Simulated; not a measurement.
## Energy profile

The step: BF₃ ([F][B]([F])[F]) + H₂O₂ ([OH][OH]) → BHO₂F₂ ([OH][O][B]([F])[F]) + HF; bonds formed: B1–O6, F2–H5; bonds broken: B1–F2, H5–O6 (atoms numbered as in the saddle structure below).

```xyz
8
angstrom
B -0.7326 -0.1798 -0.4028
F 0.3015 -0.1560 -1.6804
F -0.9200 -1.4271 -0.0153
F -1.7675 0.5844 -0.7263
H 0.8106 0.3722 -0.8508
O 0.3416 0.6157 0.3267
O 1.0526 -0.1690 1.2758
H 0.9137 0.3596 2.0729
```

Electronic energies by CCSD(T) at an estimated basis limit (MP2 extrapolated from triple and quadruple zeta, plus CCSD(T) − MP2 in triple zeta), on PBE0-D4/def2-TZVP structures; BH$_{2}$O$_{2}$F$_{3}$, singlet; no counterpoise correction. Program: an electronic-structure code. Basis: def2-TZVPP and def2-QZVPP. Cores are frozen in the correlated methods. Extrapolation: Hartree–Fock as exp(−7.88 √X), correlation as X^−2.97.

Problem. Give the profile in kJ/mol, counted from the separated reactants. (To be estimated.)

Solution. Computed:
```csv
point,kJ/mol
"separated: BF$_{3}$ (linked as [F][B]([F])[F]; B1, F2, F3, F4; singlet) + H$_{2}$O$_{2}$ (linked as [OH][OH]; H5, O6, O7, H8; singlet)",0.0
start structure,-28.6
saddle,91.2
end structure,3.6
"separated: BHO$_{2}$F$_{2}$ (linked as [OH][O][B]([F])[F]; B1, F3, F4, O6, O7, H8; singlet) + HF (F2, H5; singlet)",25.5
```

T1 diagnostic: at most 0.013.

For scale, one of the runs: CCSD(T)/def2-TZVPP, 214 basis functions, launched by `dft run in.yaml --threads 4 --pin off --events-out ev --progress --plain --max-ram 9574MiB`. Time: 2.9 min of wall clock on 4 CPU threads of an Intel Xeon; the host was shared. Peak host memory: 3.7 GiB.
